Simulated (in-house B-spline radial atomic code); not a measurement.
Successive ionisation energies of seaborgium; each step leads to the configuration of the next row (after the last: [Kr] 4d3). Dirac energy differences include first-order Breit, QED and recoil terms. NIST's values go from ground level to ground level; the uncertainty of those that are theory runs from under 0.1 % in few-electron ions to several per cent in heavy many-electron ones. Computed with a radial B-spline atomic code at the basis-set limit: Dirac-Hartree-Fock, average of the configuration, finite nuclei.

```tsv
ion	configuration	ionisation energy (eV)	tabulated value (eV)	tabulated kind	computed minus tabulated (eV)	highest orbital	largest mean radius (bohr)
Sg60+	[Kr] 4d10	4140.2	4095	tabulated theory	45	4d5/2	0.26641
Sg61+	[Kr] 4d9	4228.6	4178	tabulated theory	51	4d5/2	0.26544
Sg62+	[Kr] 4d8	4317.6	4267	tabulated theory	51	4d5/2	0.26449
Sg63+	[Kr] 4d7	4407.2	4360	tabulated theory	47	4d5/2	0.26353
Sg64+	[Kr] 4d6	4497.4	4450	tabulated theory	47	4d5/2	0.26259
Sg65+	[Kr] 4d5	4588.3	4540	tabulated theory	48	4d5/2	0.26164
Sg66+	[Kr] 4d4	4679.8	4750	tabulated theory	-70	4d5/2	0.26071
```

Where a p, d or f electron is removed, the computed value is a mean over both j, so it misses the tabulated one by a part of the spin-orbit splitting; averaging over terms and missing correlation add to the gap, relatively most at low charge.

Cost: 8 timed runs behind this took 0.42 to 0.82 s of wall time each (median 0.66 s), on one thread (processor not recorded).
